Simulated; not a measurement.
System: SbH, charge 0, triplet. SbH (SMILES [SbH], triplet).
B3LYP-D3(BJ)/def2-TZVP minimum from the program:
```
Sb
H 1 1.7225
```
Charge 0, spin multiplicity 3.

Quantity: atomisation energy (electronic, to ground-state atoms), in kJ/mol. Radicals and triplets start from unrestricted determinants; spin-orbit coupling is neglected. Correlated methods leave the cores frozen (noble-gas shells, and filled d and f shells in the p block). Past Kr the def2 sets carry scalar-relativistic core potentials. CBS(X,Y): correlation extrapolated as X^-3, Hartree-Fock from the larger set. A bracket is a step between two methods taken in the basis named. For partners of very few electrons the exact lower level stands in for a higher one. Spin-orbit terms, left out, reach several kcal/mol for Br and I, and more for heavier atoms.

CCSD(T)/CBS(def2-TZVPP,def2-QZVPP) + [CCSDT(Q) - CCSD(T)]/def2-QZVPP + [CCSDTQ - CCSDT(Q)]/def2-TZVPP gives 250.2 kJ/mol.

**Question.** How far off this value is PBE/def2-TZVPD, in which direction, and by how much do these levels differ from it: r2SCAN/def2-TZVPD, B3LYP/def2-TZVPD, wB97M-V/def2-TZVPD, B2PLYP/def2-TZVPD, CCSD(T)/CBS(def2-TZVPP,def2-QZVPP)?

**Answer.** PBE gives 254.9 kJ/mol, 4.7 kJ/mol above it. Differences of the others: r2SCAN/def2-TZVPD 5.7; B3LYP/def2-TZVPD 14.6; wB97M-V/def2-TZVPD 5.6; B2PLYP/def2-TZVPD -0.2; CCSD(T)/CBS(def2-TZVPP,def2-QZVPP) -0.5 kJ/mol.
